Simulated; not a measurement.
Computed with an electronic-structure code on PBE0-D4/def2-TZVP structures; ΔE is electronic, products minus reactants. CCSD(T)/CBS adds triple-zeta CCSD(T) − MP2 to the extrapolated MP2 energy (def2 sets, frozen cores). This one scheme is used for every species. Functionals use def2-TZVPP. B3LYP here is the variant with VWN-RPA as its local correlation; programs differ in this. One conformer a species, not always the lowest. Close contacts that the SMILES don't draw, and that count in the energies: O···Al 2.06 Å in `C[CH]([AlH2])OC=O`.

`C[CH]([AlH2])[AlH][SiH3]` + `O=CO` → `C[CH]([AlH2])OC=O` + `[AlH2][SiH3]`  (substitution at a C–Al bond)

CCSD(T)/CBS gives +0.97 eV.

Q: Another level gave +0.88 eV. Which?
A. CCSD(T)/def2-TZVPP
B. MP2/def2-TZVPP
C. B3LYP/def2-TZVPP
D. HF/def2-TZVPP

A: C. B3LYP 0.88, MP2/def2-TZVPP 1.03, HF/def2-TZVPP 0.81, CCSD(T)/def2-TZVPP 0.94 eV.

Largest T1 diagnostic among the species: 0.016.

In def2-TZVPP, CCSD(T) changes the Hartree–Fock value by +0.13 eV (the triples alone add +0.01 eV) and MP2 changes it by +0.22 eV. From PBE to PBE0 (25 % exact exchange), in def2-TZVPP and without D4, ΔE moves by +0.03 eV.

CCSD(T)/CBS has its own doubt, a few kJ/mol and more with outer-core shells, so smaller differences from it don't rank the levels.

Wall-clock times of runs on species here (5 to 15 atoms): PBE0-D4/def2-TZVPP single point (4 runs), 1.6 to 7.5 s each; CCSD(T)/def2-TZVPP single point (4 runs), 9 s to 23 min each. They ran on 2 to 4 threads of various AMD EPYC, Arm Neoverse and Intel Xeon processors (where recorded). Some hosts were shared with other jobs. The program was a development build.
